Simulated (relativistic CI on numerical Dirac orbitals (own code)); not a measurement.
# At V: q coefficients and field-shift factors

Calculated at this level of theory: Dirac-Coulomb-Breit CI, separate exchange-only KLI orbitals for each configuration, valence Slater integrals scaled by 0.85, P86 correlation energy added to each configuration, derivatives by finite differences, QED left out (own radial code, finite nucleus).

Configurations in the expansion (outside the closed core [Xe] 4f14 5d10): 6s²6p, 6s6p², 6s²6d, 6p³, 6s²6f, 6s²7s, 6s6p6d, 6s²5f. Levels of other configurations are missing.

With x = (α/α₀)² − 1 an excitation energy changes as ω = ω₀ + qx; K = 2q/ω₀ is the relative enhancement. Terms are leading LS components, so labels can repeat. The field-shift factor is F = δν/δ⟨r²⟩ for the transition from the lowest level.

Lowest level 6s²6p ²P°1/2.

```tsv
Level	ω₀ (cm⁻¹)	q (cm⁻¹)	F (GHz/fm²)
6s²6p ²P°3/2	35620.5	49790	-17.5
6s6p² ⁴P1/2	92611.4	35090	-203
6s6p² ⁴P3/2	115116.3	74930	-216
6s6p² ⁴P5/2	125731.5	79400	-211
6s6p² ²D3/2	141029.8	74880	-182
6s6p² ²P1/2	153698.1	66140	-201
6s6p² ²D5/2	157391.5	104500	-168
6s²6d ²D3/2	173959.8	51830	-35.6
6s²7s ²S1/2	178527.3	31690	50.5
6s²6d ²D5/2	183120.9	67770	-60.3
6s6p² ²S1/2	190309.3	111300	-199
6s6p² ²P3/2	194824.8	112200	-198
6s²5f ²F°7/2	196428.1	58720	-5.92
6s²5f ²F°5/2	196588.0	59270	-6.26
6s6p6d ²D°3/2	238944.1	90520	-303
6s6p6d ⁴F°3/2	246010.0	84400	-247
6s6p6d ⁴F°5/2	249375.5	86180	-218
6s6p6d ²D°5/2	252890.0	88210	-229
6s6p6d ⁴F°7/2	259083.7	89860	-210
6s6p6d ⁴D°3/2	260095.9	81690	-210
6s6p6d ⁴D°1/2	261174.4	81110	-209
6s6p6d ⁴P°5/2	263250.0	91680	-230
6p³ ⁴S°3/2	263707.0	121900	-356
```

At this charge configurations can still be misplaced by up to about 7 % of their energy. Levels and lines within the n = 5 or 6 shells can be off by up to 10 % or somewhat more, and those that change n by about 2 %, since core polarisation is missing. Levels that differ in their count of f electrons can be misplaced by several ten thousand cm⁻¹, since the correlation energy of f electrons is missing or only estimated; rates across such gaps can be off by orders of magnitude.

**Question.** Which transition from the lowest level has the largest |K|?

**Answer.** 6s²6p ²P°3/2 at 35620.5 cm⁻¹, K = 2.8.
